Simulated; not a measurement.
Consider the redistribution: `C#C[Si](C)(F)F` + `B1[SiH2]S1` → `C#C[SiH](F)F` + `C[SiH]1BS1`.

Gas-phase electronic energies from the program, PBE0-D4/def2-TZVP geometries. CCSD(T)/CBS adds triple-zeta CCSD(T) − MP2 to the extrapolated MP2 energy (def2 sets, frozen cores). DFT in def2-TZVPP.

`C#C[Si](C)(F)F`:

```xyz
10

C    -2.234   -0.153    1.373
C    -1.277    0.229    0.748
Si    0.188    0.729   -0.199
C     1.258   -0.680   -0.684
F     1.009    1.767    0.677
F    -0.303    1.515   -1.487
H    -3.084   -0.482    1.926
H     2.124   -0.328   -1.250
H     1.616   -1.211    0.201
H     0.702   -1.386   -1.305
```

`B1[SiH2]S1`:

```xyz
6

B    -0.497   -0.501    0.929
Si    0.075    0.388   -0.690
S     1.265   -0.555    0.859
H    -1.290   -0.903    1.711
H     0.167   -0.279   -2.009
H     0.281    1.850   -0.800
```

`C#C[SiH](F)F`:

Cartesian coordinates in Å:
```
C -1.774 0.860 0.007
C -0.688 0.337 0.017
Si 0.932 -0.461 -0.043
F 2.035 0.567 0.435
F 0.947 -1.681 0.965
H -2.734 1.324 0.004
H 1.282 -0.947 -1.385
```

`C[SiH]1BS1`:

Z-matrix (Å, degrees):
```
C
Si 1 1.864
H 1 1.091 2 110.6
H 1 1.094 2 109.9 3 119.7
H 1 1.092 2 111.0 3 -120.9
B 2 1.931 1 125.6 3 -14.2
S 2 2.172 1 116.2 3 44.8
H 2 1.484 1 111.9 3 175.8
H 6 1.185 2 156.3 1 -82.1
```

```
         species  BHLYP energy (Eh)
`C#C[Si](C)(F)F`         -606.01241
    `B1[SiH2]S1`         -714.35195
  `C#C[SiH](F)F`         -566.68821
    `C[SiH]1BS1`         -753.67081
```

(1) Work out ΔE.

Largest T1 diagnostic among the species: 0.017.

Results:

(1) ΔE = (-566.68821) + (-753.67081) − (-606.01241) − (-714.35195) = 0.00534 Eh = +14.0 kJ/mol. CCSD(T)/CBS gives +12.7 kJ/mol.

At CCSD(T), def2-SVP lies +3.4 kJ/mol from the extrapolated value and def2-TZVPP +0.7 kJ/mol. Leaving LDA and LC-ωPBE aside and taking each functional with its dispersion term where it has one, the values, not all of them listed here, spread over 4.5 kJ/mol, from B2PLYP to B97M-V. LDA lies +3.1 kJ/mol from PBE without D4.

Wall-clock times of runs on species here (6 to 10 atoms): LC-wPBE/def2-TZVPP single point (3 runs), 2 to 3.3 s each; CCSD(T)/def2-SVP single point (4 runs), 0.8 to 6 s each; PBE0-D4/def2-TZVPP single point (4 runs), 2.1 to 3.7 s each; PBE0-D4/def2-TZVP relaxation (4 runs), 14 to 29 s each; CCSD(T)/def2-TZVPP single point (4 runs), 14 s to 2.7 min each; PBE0-D4/def2-TZVP vibrational analysis (4 runs), 49 s to 2.2 min each. They ran on 2 to 4 threads of Arm Neoverse V1 or Arm Neoverse V2 (where recorded). Some hosts were shared with other jobs. The program was a development build.
